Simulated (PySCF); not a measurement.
# Correlation energy of Po³⁺ (polonium, charge +3)

[Xe] 4f14 5d10 6s2 6p1, 2P determinant. Calculation: PySCF 2.14, in x2c-TZVPPall; the spin-free X2C one-electron Hamiltonian (Gaussian nucleus). Frozen: [Xe] 4f14 5d10; 3 electrons correlated.

MP2 pair energies summed by pair of shells (mhartree):

| pair | energy | share (%) |
| --- | --- | --- |
| 6s-6s | -15.64 | 55.5 |
| 6s-6p | -12.55 | 44.5 |

Total MP2 correlation energy: -28.19 mhartree.

Same-spin part -2.07 and opposite-spin part -26.13 mhartree; SCS-MP2 scales them by 1/3 and 6/5 to -32.04 mhartree.
